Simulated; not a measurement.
All-electron atom: Pa2+ in [Hg] 5f2 6p5 6d1 7s1 (not the ground configuration). Method: scalar-relativistic Kohn-Sham, PBE, spin-unpolarised, spherical densities, finite nucleus; Fermi nuclear charge, rms radius 5.6995 fm; computed with a radial shooting solver on a logarithmic mesh with Libxc functionals.

Unscreened Slater integrals over Kohn-Sham orbitals (hartree).

integral,value
"F0(7s,7s)",0.25942
"F0(7s,6d)",0.28689
"G2(7s,6d)",0.10418
"F0(7s,5f)",0.32078
"G3(7s,5f)",0.027256
"F0(7s,6p)",0.31195
"G1(7s,6p)",0.034196
"F0(6d,6d)",0.33811
"F2(6d,6d)",0.18152
"F4(6d,6d)",0.12184
"F0(6d,5f)",0.40579
"F2(6d,5f)",0.15038
"F4(6d,5f)",0.084531
"G1(6d,5f)",0.10108
"G3(6d,5f)",0.074143
"G5(6d,5f)",0.055462
"F0(6d,6p)",0.39071
"F2(6d,6p)",0.18728
"G1(6d,6p)",0.20165
"G3(6d,6p)",0.12737
"F0(5f,5f)",0.61880
"F2(5f,5f)",0.30448
"F4(5f,5f)",0.19679
"F6(5f,5f)",0.14363
"F0(5f,6p)",0.53665
"F2(5f,6p)",0.25265
"G2(5f,6p)",0.18619
"G4(5f,6p)",0.13481
"F0(6p,6p)",0.49435
"F2(6p,6p)",0.27127

Derived for the open shells (J is the average intra-shell exchange parameter used in DFT+U). 5f: F4/F2 = 0.646, F6/F2 = 0.472, J = (286 F2 + 195 F4 + 250 F6)/6435 = 0.02508 hartree. 6p: J = F2/5 = 0.05425 hartree. 6d: Racah B = F2/49 - 5 F4/441 = 0.002323 hartree, C = 35 F4/441 = 0.009670 hartree, C/B = 4.16, F4/F2 = 0.671, J = (F2 + F4)/14 = 0.02167 hartree.

Run time: the calculation behind this took 0.24 s of wall time on one thread (processor not recorded).
